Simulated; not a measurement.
Reactions of `B[SiH](C)[SiH3]`.

Calculated with an electronic-structure code (gas phase, PBE0-D4/def2-TZVP geometries, no zero-point term in ΔE). CBS: MP2 limit from def2 TZ/QZ plus the TZ coupled-cluster correction, frozen cores. def2 core potentials past Kr. For Ge, I, Ti outer-core shells are correlated without core-valence functions, which leaves a few kJ/mol of doubt a bond. Scalar relativity is left out up to krypton. Each species was taken in one conformer, which may not be the lowest.

Q: Order these by ΔE at CCSD(T)/CBS, lowest first. (Best estimate.)
A. `B[SiH](C)[SiH3]` + `CC=N` → `N=CC[SiH3]` + `B[SiH2]C`
B. `B[SiH](C)[SiH3]` + `OC1[SiH2]S1` → `[SiH3]OC1[SiH2]S1` + `B[SiH2]C`
C. `B[SiH](C)[SiH3]` + `CC(C)I` → `C[SiH]([SiH3])I` + `BC(C)C`
D. `B[SiH](C)[SiH3]` + `[OH][Al]([F])[O][SiH3]` → `B[O][Al]([OH])[F]` + `C[SiH]([SiH3])[SiH3]`
E. `B[SiH](C)[SiH3]` + `[OH][Ti]([F])([SH])[Cl]` → `B[SiH2][SiH3]` + `C[O][Ti]([F])([SH])[Cl]`
F. `B[SiH](C)[SiH3]` + `[OH][Al]([F])[O][SiH3]` → `B[SiH]([SiH3])O[SiH3]` + `[CH3][Al]([OH])[F]`
G. `B[SiH](C)[SiH3]` + `[F][GeH2][O][SiH3]` → `C[SiH]([SiH3])[SiH3]` + `B[O][GeH2][F]`

A: C (-32.4 kcal/mol), B (-17.0 kcal/mol), G (-14.9 kcal/mol), D (-12.8 kcal/mol), A (+3.3 kcal/mol), F (+11.4 kcal/mol), E (+16.4 kcal/mol).

Largest T1 diagnostic: 0.025, for `[OH][Ti]([F])([SH])[Cl]`, so its coupled-cluster energy is less sure.

Wall times of runs on species here (7 to 14 atoms): PBE0-D4/def2-TZVP relaxation (19 runs), 13 s to 1.9 min each on 2 to 4 threads, plus one NVIDIA H100 GPU for 2 of the runs; PBE0-D4/def2-TZVP vibrational analysis (14 runs), 29 s to 5.3 min each on 2 to 4 threads. They ran on various AMD EPYC, Arm Neoverse and Intel Xeon processors (where recorded). Some hosts and some GPUs were shared with other jobs. The program was a development build.
